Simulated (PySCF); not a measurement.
## PSb3SSeSe nortricyclane: computed shieldings and shifts

PSb3SSeSe nortricyclane, PSSb3Se2.

Geometry:
```
atom   x (Å)   y (Å)   z (Å)
  P1   0.970  -1.543   0.259
  S2   0.927  -0.273   1.920
 Sb3  -0.395   1.722   1.354
 Sb4  -2.171   0.440  -0.479
 Se5  -1.185  -1.917  -0.259
 Sb6   0.182   1.744  -1.444
 Se7   1.764  -0.274  -1.420
```

GIAO calculations in PySCF 2.14 on the PBE0-D3(BJ)/def2-SVP structure: isolated species, scalar relativity only through the core potential, equivalent atoms averaged; basis pcSseg-1 (def2-TZVP on Sb).

**Question.** Give the isotropic shieldings (ppm) with PBE0, wB97X-D.

**Answer.** 
```tsv
atoms	environment	PBE0	wB97X-D
Se5/Se7	selenium bonded to P, Sb	972	1057
S2	sulfur bonded to P, Sb	235	282
P1	phosphorus bonded to S, 2 Se	112.8	111.2
HOMO–LUMO gap (eV)	–	4.07	7.20
```

**Question.** And the chemical shifts, against references computed in the same way?

**Answer.** 
```json
{"atoms": "Se5/Se7", "nucleus, reference": "⁷⁷Se, Me2Se", "PBE0": "798", "wB97X-D": "706"}
{"atoms": "S2", "nucleus, reference": "³³S, CS2", "PBE0": "261", "wB97X-D": "212"}
{"atoms": "P1", "nucleus, reference": "³¹P, H3PO4", "PBE0": "197.4", "wB97X-D": "196.0"}
```

**Question.** Which part of the shielding of Se5/Se7 depends on the functional?

**Answer.** Diamagnetic: PBE0 3000, wB97X-D 3000 ppm; paramagnetic: PBE0 -2028, wB97X-D -1944 ppm. The diamagnetic part, set mainly by inner electrons, hardly moves; the paramagnetic part goes with low-lying magnetically allowed excitations and carries the spread.

Sb is described by an effective core potential, so it has no shielding of its own here; spin–orbit effects on the atoms bonded to it, which can be large, are absent, and the values of these neighbours are rough. Relativistic effects, spin–orbit coupling among them, are left out; they matter for Se and for the light atoms bonded to it. Experimental scales use liquid or dissolved standards, which lie at an offset from isolated H3PO4.

Wall-clock times with 7 atoms in the input: PBE0/pcSseg-1 Sb:def2-TZVP NMR shielding, 2.1 min; wB97X-D/pcSseg-1 Sb:def2-TZVP NMR shielding, 2.4 min. They ran on one thread of Arm Neoverse V2. The times give a sense of scale, and aren't a controlled comparison. The hosts were shared with other jobs.
